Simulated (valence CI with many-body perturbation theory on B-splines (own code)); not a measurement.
The numbers below are computed, except where a source is named.
Energy levels of Ac³⁸⁺

Method: configuration interaction combined with many-body perturbation theory (CI+MBPT): five valence electrons over a frozen Dirac-Fock core [Kr] 4d10, radial functions for each j: 7 s, 7 p, 7 d, 7 f, 4 g, 2 h, with the one-electron correlation potential Σ1 (screened to all orders), the two-electron term Σ2, the three-electron term Σ3, Breit, model QED; selected single and double excitations, second order for the rest, scaled by the run's own slope (own B-spline code, finite nucleus).

No measured spectrum was set against this ion. As an estimate, large intervals hold to a few tenths of a per cent, small ones and those within an open d or f shell to about a per cent. Among the levels kept, up to 950 cm⁻¹ of a level comes from second order outside the variational space, and about a tenth of that is noise between levels of different J, which matters for small intervals. Only levels of the ground parity were solved; by the run's estimate the other parity begins above the list, which can be wrong where configurations are misplaced.

Levels 181 to 194 of 194, with energies above the lowest level, 4f5 4G°_5/2 [a]. "Leading %" is the weight of the configuration and term that name the level; weights of strongly mixed levels are sums over their largest components and can fall short.

```
No.  Configuration  Term     J  E (cm⁻¹)  Leading %      g  Second component
181            4f5   2F°   5/2    519030         35  0.983      28 % 4f5 2D°
182            4f5   2D°   3/2    522930         45  0.863      25 % 4f5 4F°
183            4f5   2H°  11/2    524740         47  1.062      23 % 4f5 2I°
184            4f5   2G°   7/2    537900         49  1.025      26 % 4f5 2F°
185            4f5   2F°   5/2    537920         76  0.912      11 % 4f5 4F°
186            4f5   2K°  13/2    539970         66  0.979      24 % 4f5 2I°
187            4f5   2G°   9/2    542920         57  1.034      35 % 4f5 2H°
188            4f5   2P°   3/2    552020         61  1.156      34 % 4f5 2D°
189            4f5   2F°   7/2    553150         60  1.076      28 % 4f5 2G°
190            4f5   2D°   5/2    564830         42  1.077      35 % 4f5 2F°
191            4f5   2P°   1/2    579510         93  0.620       6 % 4f5 4D°
192            4f5   2G°   7/2    581540         43  1.023      41 % 4f5 2F°
193            4f5   2H°   9/2    586790         47  1.010      46 % 4f5 2G°
194            4f5   2H°  11/2    588280         88  1.083
```

Names give the largest LS component (configuration and term), which can be under half, so a name can repeat, a term be missing and a line seem to break the LS rules; names also repeat where a configuration has a term twice.

Run time: the run behind this took 5.4 min of wall time on one thread of Intel Xeon at 2.3 GHz. The host was shared with other jobs.
